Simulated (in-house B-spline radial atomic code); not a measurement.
Orbital energies and mean radii along the 15-electron series, configuration [Ne] 3s2 3p3. The effective charge is n√(-2ε), a non-relativistic measure. Computed with a B-spline radial code for spherical atoms: Dirac-Hartree-Fock, average of the configuration, finite nuclei.

For ions that NIST doesn't list, the configuration is carried over from the isoelectronic series.

| ion | Z | energy of 3p1/2 (Eh) | mean radius of 3p1/2 (bohr) | energy of 2p3/2 (Eh) | mean radius of 2p3/2 (bohr) | effective charge of 3p1/2 |
| --- | --- | --- | --- | --- | --- | --- |
| Sg91+ | 106 | -604.41 | 0.10262 | -1220.04 | 0.046882 | 104.3 |
| Bh92+ | 107 | -620.29 | 0.10098 | -1245.85 | 0.046374 | 105.67 |
| Hs93+ | 108 | -636.53 | 0.09936 | -1271.96 | 0.045874 | 107.04 |
| Mt94+ | 109 | -653.15 | 0.097759 | -1298.36 | 0.045384 | 108.43 |
| Ds95+ | 110 | -670.16 | 0.096177 | -1325.05 | 0.044903 | 109.83 |
| Rg96+ | 111 | -687.58 | 0.094611 | -1352.03 | 0.04443 | 111.25 |
| Cn97+ | 112 | -705.42 | 0.093063 | -1379.3 | 0.043965 | 112.68 |
| Fl99+ | 114 | -742.45 | 0.090011 | -1434.74 | 0.04306 | 115.6 |
| Mc100+ | 115 | -761.68 | 0.088507 | -1462.9 | 0.04262 | 117.09 |
| Lv101+ | 116 | -781.4 | 0.087015 | -1491.36 | 0.042187 | 118.6 |
| Ts102+ | 117 | -801.66 | 0.085535 | -1520.12 | 0.041761 | 120.12 |
| Og103+ | 118 | -822.46 | 0.084067 | -1549.17 | 0.041342 | 121.67 |

Task: How does the screening of 3p1/2 change?

Result: Z less the effective charge goes from 1.70 at Z = 106 to -3.67 at Z = 118.

Run times: 12 timed runs behind this took 0.32 to 0.74 s of wall time each (median 0.43 s), on one thread (processor not recorded).
